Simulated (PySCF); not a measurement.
**Finite-field polarisability of Li⁻ (lithium, charge -1)**

[He] 2s2, closed-shell 1S. All numbers are calculated (PySCF 2.14, the non-relativistic Hamiltonian (point nucleus), in aug-cc-pCVQZ). Frozen: 1s2. Energy changes in a uniform field (μhartree):

| axis | F (au) | HF | MP2 | CCSD | CCSD(T) |
| --- | --- | --- | --- | --- | --- |
| x | 0.00043 | -98.529 | -90.575 | -73.615 | -73.615 |
| x | 0.00086 | -394.164 | -363.329 | -296.493 | -296.493 |

Question: Derive α along x at CCSD(T) from the two fields.

Answer: With ΔE = −αF²/2 − γF⁴/24, α = −(16 ΔE(F) − ΔE(2F))/(6F²) = 794.4 bohr³.

Question: And the mean polarisability at each level?

Answer: HF 1066, MP2 978.8, CCSD 794.4, CCSD(T) 794.4 bohr³.

The polarisability of an anion needs two sets of diffuse s and p functions; this basis lacks them, so these values show the method and not the converged property.
